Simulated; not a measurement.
`C[SiH2][AlH][OH]`, charge 0, multiplicity 1.

**Question.** Give a relaxed structure at PBE0-D4/def2-TZVP. (An estimate is asked.)

**Answer.** The calculation gave: 
Z-matrix (Å, degrees):
```
C
Si 1 1.881
H 1 1.092 2 110.6
H 1 1.092 2 110.6 3 -119.2
H 1 1.092 2 111.0 3 120.4
Al 2 2.449 1 113.6 3 60.3
H 2 1.496 1 109.6 3 -177.5
H 2 1.495 1 109.6 3 -62.3
O 6 1.702 2 115.2 1 3.3
H 6 1.593 2 126.6 1 -176.8
H 9 0.956 6 123.1 2 179.7
```
This is one stationary point; other conformers may exist.

Wall time of a run on this molecule: PBE0-D4/def2-TZVP vibrational analysis, 2.4 min. It ran on 2 threads of Intel Xeon Platinum 8488C. Shared host; development build.
